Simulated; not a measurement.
Several starts with the same atoms were relaxed. [Al(Me)(OiPr)]+, drawn as [CH3][Al+][O]C(C)C. Multiplicity 1 throughout.

Start A:

```xyz
16

Al    -0.1948     0.7509     1.5900
C     -0.0627     1.3614     3.4528
H     -0.3653     0.5429     4.1170
H     -0.7232     2.2235     3.6056
H      0.9741     1.6478     3.6667
O     -0.3407     0.2728     0.0651
C     -0.3891    -0.2440    -1.2922
C     -0.4477    -1.7566    -1.2138
C      0.8308     0.2641    -2.0344
H     -1.3053     0.1563    -1.7347
H     -1.3390    -2.0715    -0.6732
H      0.4293    -2.1325    -0.6930
H     -0.4673    -2.1875    -2.2134
H      1.4424    -0.5693    -2.3753
H      0.5294     0.8582    -2.8951
H      1.4295     0.8833    -1.3719
```
Charge +1, spin multiplicity 1.

The numbers are results of PBE0/def2-TZVP, restricted, not measurements.

```
                                                         start  first stationary point                                                      final structure  point group; torsions C8-C7-C9-H14, C9-C7-C8-H11 (°)  ΔE (kcal/mol)
-  -----------------------------------------------------------  ----------------------  -------------------------------------------------------------------  ----------------------------------------------------  -------------
A   torsions set: C8-C7-C9-H14 = 0 deg, C9-C7-C8-H11 = 180 deg       very flat minimum                                                           same bonds                                          C1; -57, 179            5.4
B  torsions set: C8-C7-C9-H14 = 90 deg, C9-C7-C8-H11 = 120 deg       very flat minimum                                                           same bonds                                           C1; 62, 179            5.4
C                        flat 2D drawing taken as the geometry                 minimum  lost C–C; formed Al–C (bonds: 2 Al–C, 1 Al–O, 1 C–C, 10 C–H, 1 C–O)                                                    Cs            0.0
D   torsions set: C8-C7-C9-H14 = 0 deg, C9-C7-C8-H11 = 120 deg       very flat minimum                                                           same bonds                                          C1; -57, 179            5.4
E  torsions set: C8-C7-C9-H14 = 120 deg, C9-C7-C8-H11 = 60 deg    not proven a minimum                                                           same bonds                                            C1; 62, 57            5.4
```

ΔE is the electronic energy of the final structure above the lowest one found. Bonds are judged by distance (1.2 times the sum of covalent radii, 1.32 for bridging hydrogen, 1.5 where pieces are held stiffly; atoms across a flat four-ring of two O, N, S or halogen bridges, and doubly bridged s-block atoms, are not joined). An optimiser finds the nearest stationary point, so a lower structure may exist.
C: The run left the plane of its flat start without a push: numerical noise or an electronic solution of lower symmetry broke it.
